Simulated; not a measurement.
Which method gave which barrier?

Saddle point of C3H10Cl3FOSiTi, singlet (TiHCl₃O ([OH][Ti]([Cl])([Cl])[Cl]) + C₃H₉FSi (C[Si](C)(C)F) → TiCl₃F ([F][Ti]([Cl])([Cl])[Cl]) + C₃H₁₀OSi (C[Si](C)(C)O) (still joined by a long Ti–O bond); bonds formed: Si1–O7; dative contacts that become bonds: F2–Ti6; bonds broken: Si1–F2; bonds weakened to dative contacts: Ti6–O7), PBE0-D4/def2-TZVP structure:

Si1  (-0.378, -0.027, -0.404)
F2  (0.609, -1.313, 0.499)
C3  (-0.113, 1.465, -1.528)
C4  (-1.845, 0.177, 0.722)
C5  (-0.715, -1.365, -1.682)
Ti6  (1.901, -0.506, 1.815)
O7  (0.963, 0.820, 0.802)
Cl8  (3.554, -1.642, 0.962)
Cl9  (0.934, -1.513, 3.487)
Cl10  (2.993, 1.108, 2.852)
H11  (-0.156, 2.425, -1.006)
H12  (0.852, 1.402, -2.038)
H13  (-0.886, 1.469, -2.302)
H14  (-2.764, 0.171, 0.129)
H15  (-1.811, 1.111, 1.285)
H16  (-1.906, -0.649, 1.435)
H17  (0.182, -1.585, -2.268)
H18  (-1.483, -1.019, -2.380)
H19  (-1.048, -2.298, -1.226)
H20  (1.116, 1.767, 0.845)
(Å)

Computed with an electronic-structure code (basis: def2-TZVPP, with def2-QZVPP for the basis limit); correlated methods freeze the cores. Extrapolation: Hartree–Fock as exp(−7.88 √X), correlation as X^−2.97. Four methods, as single points on the PBE0-D4 structures, gave these electronic barriers from the start structure: 0.692, 0.814, 0.879, 1.095 eV.

Task: The methods were, in alphabetical order, BHLYP-D4, BLYP-D4, HF, r2SCAN-D4. Which gave which? (Judge from chemistry; the calculation decides.)

Result: Computed: r2SCAN-D4 0.692; BLYP-D4 0.814; BHLYP-D4 0.879; HF 1.095 eV. For comparison, CCSD(T) at an estimated basis limit (MP2 extrapolated from triple and quadruple zeta, plus CCSD(T) − MP2 in triple zeta) gives 0.700 eV.

T1 diagnostic: at most 0.021.

Ligand swaps between two centres remove the fluorinated layer in thermal atomic layer etching, and scramble precursors in the gas phase.

Labels in which every atom is bracketed show which atoms are joined, not bond orders.

For scale, one of the runs: CCSD(T)/def2-TZVPP, 527 basis functions, launched by `dft run in.yaml --threads 11 --pin off --events-out ev --progress --plain --max-ram 110592MiB --backend cuda --devices 0, --max-vram 75GiB`. Time: 51 s of wall clock on 11 CPU threads of an AMD EPYC 7R13 and one NVIDIA H100; the host was shared. Peak host memory: 1.3 GiB.
